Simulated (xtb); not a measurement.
C3H8O2, charge -1, doublet, at the geometry of the source list (a state made from the parent by changing its charge; the spin is typed, not shown lowest), atoms displaced at random by about 0.05 Å a coordinate. Base run: GFN1-xTB in xtb.

Here is a job for xtb.
```
$ xtb mol.xyz --gfn 1 --chrg -1 --uhf 1 --opt --json

# file mol.xyz
13

C      1.47527965     0.15578937     0.18005823
C      0.07262167     0.43082647    -0.32225462
O     -0.67663671     1.47956674     0.33374941
C     -0.73505926    -0.85148556    -0.27700552
O     -1.98661016    -0.71639015    -0.73134252
H      2.07789393     1.09956031     0.22525621
H      1.46271737    -0.10098948     1.25642426
H      2.08842137    -0.61169482    -0.32414925
H      0.25594283     0.75254486    -1.39716354
H     -0.57876210     1.28065992     1.24606925
H     -0.20544677    -1.68981787    -0.77285996
H     -0.84975328    -1.27172573     0.78590330
H     -2.29810561     0.14268400    -0.58268913
```

Variants of this job, named by their change:

| change | ΔE vs base (kcal/mol) | optimiser steps |
|---|---|---|
| base | 0.000 | 29 |
| alpb = acetone | -49.32 | 32 |
| opt level = lax | 0.088 | 18 |
| opt level = vtight | -0.002 | 34 |
| alpb = benzene | -46.87 | 29 |
| opt level = extreme | -0.003 | 36 |
| opt level = tight | -0.002 | 32 |
| opt level = loose | 0.100 | 17 |
| opt level = crude | 0.465 | 12 |
| opt level = sloppy | 0.131 | 16 |
